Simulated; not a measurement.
Reactions of `N[SiH](S)CCl`.

Isolated molecules relaxed with PBE0-D4/def2-TZVP; ΔE leaves out vibrations. CBS: MP2 limit from def2 TZ/QZ plus the TZ coupled-cluster correction, frozen cores. DFT in def2-TZVPP. def2 core potentials past Kr. For Cd, Ga, Ge, Se outer-core shells are correlated without core-valence functions, which leaves a few kJ/mol of doubt a bond. Scalar relativity is left out up to krypton. One conformer a species, not always the lowest. Close contacts that the SMILES don't draw, and that count in the energies: Cl···Al 2.50 Å in `[CH3][Al]([CH3])[CH2]Cl`.

```tsv
reaction	CCSD/CBS(def2) (kJ/mol)	HF/CBS(def2) (kJ/mol)	ωB97X-V (kJ/mol)	CCSD(T)/CBS(def2) (kJ/mol)
`N[SiH](S)CCl` + `C[NH][GeH]([OH])[Cl]` → `CN[SiH](N)S` + `[OH][GeH]([Cl])[CH2]Cl`	-32	-37	-30	-31
`N[SiH](S)CCl` + `[CH3][Cd][Cl]` → `S[SiH](Cl)CCl` + `[CH3][Cd][NH2]`	111	138	109	106
`N[SiH](S)CCl` + `NC(O)=S` → `O[SiH](S)CCl` + `NC(N)=S`	-46	-50	-41	-44
`N[SiH](S)CCl` + `CC1=CC1` → `C[SiH](S)CCl` + `NC1=CC1`	76	78	66	74
`N[SiH](S)CCl` + `[SiH3]C(Cl)Cl` → `N[SiH]([SiH3])S` + `ClCC(Cl)Cl`	27	27	24	27
`N[SiH](S)CCl` + `[CH3][AlH][CH3]` → `N[SiH2]S` + `[CH3][Al]([CH3])[CH2]Cl`	-6	-5	-4	-6
`N[SiH](S)CCl` + `C1CCCC1` → `S[SiH2]CCl` + `NC1CCCC1`	128	125	125	128
`N[SiH](S)CCl` + `[CH3][GaH][SiH3]` → `N[SiH]([SiH3])CCl` + `[CH3][GaH][SH]`	-15	-19	-15	-15
`N[SiH](S)CCl` + `OC=[Se]` → `N[SiH](O)S` + `ClCC=[Se]`	-120	-127	-103	-117
`N[SiH](S)CCl` + `[Cl][GeH2][Cl]` → `N[SiH](Cl)CCl` + `[SH][GeH2][Cl]`	-20	-20	-18	-19
```

Largest T1 diagnostic: 0.017, for `OC=[Se]`.

Wall-clock times of runs on species here (5 to 17 atoms): PBE0-D4/def2-TZVPP single point (31 runs), 0.9 to 6.5 s each on 2 to 4 threads, plus one NVIDIA H100 GPU for one of the runs; PBE0-D4/def2-TZVP vibrational analysis (23 runs), 24 s to 3.6 min each on 2 to 4 threads. They ran on various AMD EPYC, Arm Neoverse and Intel Xeon processors (where recorded). Some hosts and some GPUs were shared with other jobs. The program was a development build.
